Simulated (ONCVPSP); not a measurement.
**Cutoff test, aluminium (Al), ONCV**

ONCVPSP 4.0.1 input, shortened (lines: element, Z, core and valence counts, functional; n l f; lmax; l rc ep ncon nbas qcut; lloc lpopt rc5 dvloc0; l nproj debl; icmod fcfact rcfact), PBE, scalar-relativistic:

```
  Al 13.00    3    2        4      upf
    1    0    2.00
    2    0    2.00
    2    1    6.00
    3    0    2.00
    3    1    0.50
    1
    0    2.10    0.00    4    8    3.00
    1    2.10    0.00    5    9    4.10
    4    5    1.50    6.00
    0    2    1.70
    1    3    1.00
    2    0.30    0.85
```

Question: For each optimised wave give the share of its norm inside rc, the residual kinetic energy above qcut (Ha) and the cutoffs (Ha) for errors of 10, 1, 0.1 and 0.01 mHa per electron.

Answer:

```tsv
wave	norm inside rc	residual KE	10 mHa	1 mHa	0.1 mHa	0.01 mHa
3s	0.395	1.8e-03	2.9	5.7	32.6	40.1
s projector 2	0.121	1.5e-02	4.8	11.1	26.7	43.9
3p	0.217	1.8e-05	1.4	2.2	5.0	28.4
p projector 2	0.260	2.7e-03	2.8	25.0	69.7	78.8
p projector 3	0.143	4.2e-03	4.4	72.1	93.1	101.7
```

The occupied waves need 5.7 Ha and 33 Ha for 1 and 0.1 mHa. The cutoffs count occupied waves only; projector 3 of the p channel, the hardest unoccupied one, needs 72 Ha at the loose tolerance. Note: ghosts flagged at negative energy: p at -17.6 eV; GHOST(+) flags only above 600 eV. A true bound ghost makes a file unfit for plane-wave use.

The ONCVPSP run behind this took 2.9 s of wall time on one thread (processor not recorded).
